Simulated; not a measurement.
`C[SiH2][O][ZnH]` + H₂ → `[SiH3][O][ZnH]` + CH₄ at 400 K and 1 bar (hydrogenolysis of the Si–C bond).

Calculated with an electronic-structure code (gas phase, PBE0-D4/def2-TZVP geometries, no zero-point term in ΔE). CCSD(T)/CBS adds triple-zeta CCSD(T) − MP2 to the extrapolated MP2 energy (def2 sets, frozen cores). This one scheme is used for every species. Scalar relativity is left out up to krypton. One conformer a species, not always the lowest.

```json
{"species": "`C[SiH2][O][ZnH]`", "CCSD(T)/CBS energy (Eh)": "-2184.36423", "H − E (kJ/mol)": "202.0", "S (J/(mol·K))": "395.7"}
{"species": "H₂", "CCSD(T)/CBS energy (Eh)": "-1.17544", "H − E (kJ/mol)": "38.0", "S (J/(mol·K))": "139.0"}
{"species": "`[SiH3][O][ZnH]`", "CCSD(T)/CBS energy (Eh)": "-2145.08513", "H − E (kJ/mol)": "119.0", "S (J/(mol·K))": "357.0"}
{"species": "CH₄", "CCSD(T)/CBS energy (Eh)": "-40.46206", "H − E (kJ/mol)": "131.3", "S (J/(mol·K))": "197.2"}
```

H − E and S are ideal-gas, rigid-rotor, harmonic terms from PBE0-D4/def2-TZVP, for one conformer and one mirror image of each species. The MP2-based limit puts H₂ 0.8 mEh under its directly extrapolated value; such offsets cancel only in part. 1 Eh = 2625.50 kJ/mol, R = 8.31446 J/(mol·K).

Problem. By hand: ΔE, ΔH, ΔS and ΔG.

Solution. ΔE = (-2145.08513) + (-40.46206) − (-2184.36423) − (-1.17544) = -0.00752 Eh = -19.7 kJ/mol. Δ(H − E) = 119.0 + 131.3 − 202.0 − 38.0 = 10.3, so ΔH = -9.4 kJ/mol. ΔS = 357.0 + 197.2 − 395.7 − 139.0 = 19.5 J/(mol·K). ΔG = -9.4 − 400 × (19.5)/1000 = -17.2 kJ/mol.

Problem. By hand: the equilibrium constant, and the temperature at which ΔG would vanish if ΔH and ΔS stayed fixed.

Solution. log₁₀ K = −ΔG/(RT ln 10) = 2.2. ΔH and −TΔS have one sign here, so there is no such temperature.

TΔS isn't small against ΔH here. A doubt of 5 kJ/mol in ΔE shifts log₁₀ K by 0.7 here. Other conformers and mirror images would add mixing entropy, several J/(mol·K) or more a flexible species. Modes under 60 cm⁻¹, often nearly free rotors, make the harmonic entropy too high. These are equilibria of isolated gas molecules and say nothing of rates. Largest T1 diagnostic: 0.016 (customary marks: 0.02 for closed shells, 0.045 for open ones).

Wall-clock times of runs on species here (2 to 10 atoms): PBE0-D4/def2-TZVP relaxation (4 runs), 0.15 to 55 s each on 2 to 4 threads, plus one NVIDIA H100 GPU for one of the runs; PBE0-D4/def2-TZVP vibrational analysis (4 runs), 0.15 s to 2.3 min each on 2 to 4 threads, plus one NVIDIA H100 GPU for one of the runs. The processor was AMD EPYC 7R13 (where recorded). Some hosts and some GPUs were shared, so the times are rough. The program was a development build.
